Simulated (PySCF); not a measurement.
**Ge(vinyl)F3, C₂H₃F₃Ge**

Geometry (Å), atoms numbered from 1 in this order:
```xyz
9

Ge   -0.1817    0.3190   -1.1991
C    -0.1945    0.3084    0.7672
C     0.3740   -0.6439    1.4820
H    -0.7050    1.1492    1.2122
H     0.8816   -1.4796    1.0278
H     0.3501   -0.6180    2.5606
F     1.3703    0.3064   -1.9573
F    -0.9624    1.6813   -1.9082
F    -0.9324   -1.0229   -1.9851
```

Method used: PySCF 2.14.0, GIAO BP86/def2-SVP magnetisability, rotational g tensor and spin-rotation constants, non-relativistic, gas phase. Geometry: GFN2-xTB.

The calculation is non-relativistic, which matters for the atoms heavier than Zn.

Problem. How diamagnetic is it, and how anisotropic?

Solution. Isotropic -975 × 10⁻³⁰ J/T², or -58.7 × 10⁻⁶ cm³/mol; principal values -1070, -935, -918 × 10⁻³⁰ J/T², anisotropy 144 × 10⁻³⁰ J/T² (root of half the summed squared differences of the principal values). The susceptibility is in cgs units.

Problem. Split it along the inertial axes a, b, c into diamagnetic and paramagnetic parts about the centre of mass, with the quadrupole moment.

Solution. 
| axis | χ (10⁻⁶ cm³/mol) | diamagnetic (10⁻⁶ cm³/mol) | paramagnetic (10⁻⁶ cm³/mol) | summed x² of all electrons (Å²) | quadrupole Θ (D Å) |
| --- | --- | --- | --- | --- | --- |
| a | -56.2 | -380.7 | 324.6 | 118.7 | +6.78 |
| b | -55.5 | -680.3 | 624.9 | 48.1 | -0.87 |
| c | -64.5 | -707.9 | 643.5 | 41.6 | -5.91 |

Anisotropies 2χaa − χbb − χcc = +7.6 and 2χbb − χaa − χcc = +9.7 × 10⁻⁶ cm³/mol. Θ is traceless in Buckingham's convention.

Problem. And the rotational g tensor?

Solution. 
```
axis  rotational constant (GHz)        g  nuclear part  electronic part
   a                     3.5067  -0.0397        0.4951          -0.5347
   b                     1.8896  -0.0180        0.5367          -0.5547
   c                     1.8229  -0.0071        0.5439          -0.5510
```
Asymmetric top; isotopes 12C, 19F, 74Ge, 1H; no vibrational averaging.

Cost: the PySCF run behind this (9 atoms in its input) took 18 s of wall time on one thread of Arm Neoverse V1, with a peak memory of 0.5 GiB. The host was shared with other jobs, which can slow a run.
